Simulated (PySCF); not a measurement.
NICS in rings of unrelated molecules.

NICS is the negative of the GIAO shielding at a point without a nucleus: at the ring centre (0) and 1 Å above and below it (1); zz is the component along the ring normal. Level: GIAO PBE0/pcSseg-1 (PySCF, non-relativistic, gas phase) on the GFN2-xTB geometries, one conformer each. Atom numbers follow the mapped SMILES.

Task: Order these rings by mean NICS(1)zz, lowest (most negative) first (ppm).
A. ring C3–C4–Si6 in `[CH:1]#[C:2][C@@H:3]1[C@@H:4]([F:5])[Si@H:6]1[C:7]#[CH:8]`
B. ring C4–C5–S6–C7–N8 in `[CH3:1][CH:2]([CH3:3])[c:4]1[cH:5][s:6][cH:7][n:8]1`
C. ring C1–N2–N3–C4–C5–N6 in `[cH:1]1[n:2][n:3][c:4]2[c:5]([n:6]1)[CH2:7][SiH2:8][O:9]2`
D. ring P3–C4–C5 in `[CH3:1][CH2:2][PH+:3]1[CH:4]=[CH:5]1` (charge +1)
E. ring C4–C5–C6–C7–S8 in `[CH3:1][N:2]([CH3:3])[c:4]1[cH:5][cH:6][cH:7][s:8]1`
F. ring C4–C5–C6–S7–N8 in `[CH3:1][CH:2]([CH3:3])[c:4]1[cH:5][cH:6][s:7][n:8]1`
G. ring C2–C3–C4–C5–S6 in `[SiH2-:1][c:2]1[cH:3][cH:4][cH:5][s:6]1` (charge -1)

Result: F (-29.1), B (-27.8), C (-24.0), E (-22.2), D (-19.9), G (-18.9), A (-13.4).

```csv
SMILES,ring,NICS(0),NICS(1),NICS(1)zz,HOMA,rms pucker (Å),ring atoms with four or more neighbours
CC(C)c1ccsn1,5-membered ring with N and S; formal bonds all aromatic,-12.8,-12.0,-29.1,–,0.00,0
CC(C)c1cscn1,5-membered ring with N and S; formal bonds all aromatic,-12.5,-12.0,-27.8,0.79,0.00,0
c1nnc2c(n1)C[SiH2]O2,6-membered ring with 3 N; formal bonds all aromatic,-4.0,-10.2,-24.0,0.93,0.00,0
CN(C)c1cccs1,5-membered ring with S; formal bonds all aromatic,-11.9,-9.9,-22.2,0.74,0.00,0
CC[PH+]1C=C1,"3-membered ring with P; formal bonds 1 double, 2 single",-24.4,-10.6,-19.9,–,0.00,1
[SiH2-]c1cccs1,5-membered ring with S; formal bonds all aromatic,-9.5,-8.3,-18.9,0.75,0.01,0
C#C[C@@H]1[C@@H](F)[Si@H]1C#C,3-membered ring with Si; formal bonds all single,-21.3,-7.2,-13.4,–,0.00,3
```

NICS(0) gives another order. The isotropic NICS(1) gives another order. Over the 4 rings with a HOMA value its correlation coefficient with NICS(1)zz is -0.33. HOMA uses Krygowski's 1993 parameters; it is left out where a ring has a four-coordinate atom, a triple bond, no multiple bond or a kind of bond without parameters. NICS(1) and NICS(1)zz are means over the two faces.

Cost: 7 timed runs behind this (PBE0/pcSseg-1 NMR shielding; inputs of 11 to 17 atoms) took 11 to 89 s of wall time each (median 31 s), on one thread of various AMD EPYC, Arm Neoverse and Intel Xeon processors (where recorded). Some hosts were shared with other jobs.
